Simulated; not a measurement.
Relaxation of a periodic cell of 32 atoms, AgH20O10F (packed as 10 H2O + 1 Ag + 1 F, density as packed 1.48 g/cm³ with natural masses), to a largest force component of 0.3 eV/Å in at most 15 steps.

Method: DFT r2SCAN-D3(BJ), scalar-relativistic, plane waves, PAW. Settings: cutoff 500 eV, k mesh 1x1x1, fermi-dirac smearing 0.05 eV, no spin polarisation.

```xyz
32
Lattice="7.0068 0.0000 0.0000 0.0000 7.0068 0.0000 0.0000 0.0000 7.0068" Properties=species:S:1:pos:R:3
O 4.746 4.150 0.599
H 3.872 3.983 0.217
H 4.727 5.092 0.824
O 6.635 3.247 2.555
H 6.357 2.414 2.965
H 5.901 3.853 2.734
O 4.068 3.038 5.030
H 4.958 3.011 4.649
H 3.804 2.107 5.075
O 4.989 6.903 2.147
H 4.344 7.214 1.495
H 4.445 6.611 2.893
O 6.165 0.262 5.002
H 6.123 1.046 4.435
H 6.203 -0.477 4.377
O 1.031 0.513 1.159
H 1.293 0.604 2.087
H 0.969 -0.444 1.025
O 0.458 4.179 6.382
H 0.344 4.984 5.855
H 0.226 3.464 5.771
O 3.131 5.454 5.643
H 2.889 5.388 6.579
H 2.799 4.631 5.257
O 1.285 1.360 5.745
H 1.721 1.736 4.967
H 1.421 0.405 5.652
O 2.146 2.659 2.724
H 2.870 2.936 3.305
H 2.111 3.350 2.047
Ag 1.249 5.318 3.386
F 2.943 1.912 0.265
```

Question: Where does it end, and by what steps?

Answer: It did not converge within its limit. Limits of this set-up: coarse k mesh. After 14 steps the energy has fallen by 9.115 eV; H27 moved furthest, 1.76 Å. Joined: O4–Ag31 (2.76 → 2.45 Å), O13–Ag31 (3.28 → 2.50 Å), O16–Ag31 (3.14 → 2.37 Å), O22–Ag31 (2.94 → 2.47 Å).

```
step  energy less start (eV)  largest force component (eV/Å)  accepted
   0                  0.0000                           1.224       yes
   1                 -1.9000                           3.045       yes
   2                 -3.6005                           3.416       yes
   3                 -5.2123                           2.741       yes
   4                 -6.5137                           2.296       yes
   5                 -7.3596                           2.902       yes
   6                 -7.9233                           1.822       yes
   7                 -8.2821                           1.119       yes
   8                 -8.5230                           0.939       yes
   9                 -8.6633                           2.338       yes
  10                 -8.8498                           1.436       yes
  11                 -8.9442                           0.620       yes
  12                 -9.0113                           0.364       yes
  13                 -9.0643                           0.492       yes
  14                 -9.1149                           0.484       yes
```

```xyz
32
Lattice="7.0068 0.0000 0.0000 0.0000 7.0068 0.0000 0.0000 0.0000 7.0068" Properties=species:S:1:pos:R:3
O 4.737 4.052 1.170
H 4.008 3.428 0.986
H 4.358 4.899 1.453
O 6.309 3.339 3.214
H 6.991 2.707 2.947
H 5.749 3.511 2.412
O 4.096 3.067 4.898
H 4.996 3.011 4.530
H 4.082 2.630 5.764
O 4.312 6.794 2.459
H 4.003 7.491 1.856
H 3.589 6.645 3.087
O 6.491 -0.338 4.331
H 6.825 0.460 4.769
H 5.799 -0.045 3.700
O 1.295 -0.369 1.245
H 1.942 0.308 0.995
H 1.192 -0.976 0.492
O 0.728 4.740 6.341
H -0.172 4.986 6.063
H 0.791 3.765 6.181
O 2.813 5.557 4.631
H 2.111 5.454 5.312
H 3.372 4.764 4.757
O 1.112 2.132 5.755
H 1.571 2.172 4.903
H 1.816 1.936 6.422
O 2.068 2.689 2.942
H 2.870 2.773 3.488
H 2.378 2.357 2.062
Ag 0.975 5.122 3.042
F 3.020 1.840 0.638
```

Time of the run: 2.7 min on 1 thread of AMD EPYC 9R45 96-Core Processor (Zen 5), with other jobs on the host, peak memory 1.2 GiB.
